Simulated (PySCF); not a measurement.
PySCF job for Al(Me)(OH)2(SH2) (CH7AlO2S), SMILES S.[CH3][Al]([OH])[OH] (of its parts, which are bonded in the computed structure), neutral, multiplicity 1, PBE/pcSseg-1. Coordinates come from a r2SCAN-D4/def2-SVP optimisation. The structure was generated by enumeration; whether it is a known compound was not checked. Other conformers were not sampled.

```python
import numpy as np
from pyscf import gto, scf, dft
from pyscf.prop.nmr import rks as nmr

mol = gto.M(
    atom='''
    Al    0.54373866    0.43354556    0.08118636
    C     1.73262339    0.01179994   -1.40286029
    H     1.97044428   -1.06565579   -1.42245025
    H     2.69527391    0.54683649   -1.32249654
    H     1.30175463    0.26923796   -2.38554815
    O     0.73995027   -0.38832829    1.60313617
    H     0.77914063    0.10649985    2.42723602
    O    -0.29989657    1.93040719    0.24764483
    H    -0.27835097    2.63757627   -0.40197541
    S    -1.50707033   -1.18032060   -0.33636480
    H    -1.02981578   -1.45590891    0.91038766
    H    -2.31009412   -0.19697934    0.13217431
    ''',
    basis='pcSseg-1',
    charge=0,
    spin=0,
    max_memory=1600,
    verbose=3,
)
mf = dft.RKS(mol, xc='pbe')
mf.grids.level = 3
mf.conv_tol = 1e-10
mf.max_cycle = 100
mf.kernel()
n = nmr.NMR(mf)
n.verbose = 2
n.max_cycle_cphf = 60
sigma = n.kernel()
print('atom   isotropic/ppm   span/ppm')
for i, s in enumerate(sigma):
    w = np.linalg.eigvalsh((s + s.T) / 2)
    print(f'{mol.atom_symbol(i):2s}{i + 1:3d} {w.mean():14.3f} {w[2] - w[0]:11.3f}')
```

Output:

```
converged SCF energy = -832.945384174212
atom   isotropic/ppm   span/ppm
Al  1        421.999     128.724
C   2        193.017       6.375
H   3         31.676      10.671
H   4         31.838      12.123
H   5         31.908      10.702
O   6        276.104      95.573
H   7         29.916      20.140
O   8        279.359      83.130
H   9         29.836      19.329
S  10        628.761     231.386
H  11         26.474      18.124
H  12         29.026      13.660
```

The calculation finished and met its thresholds.

Cost: around 29 core-seconds (rough).
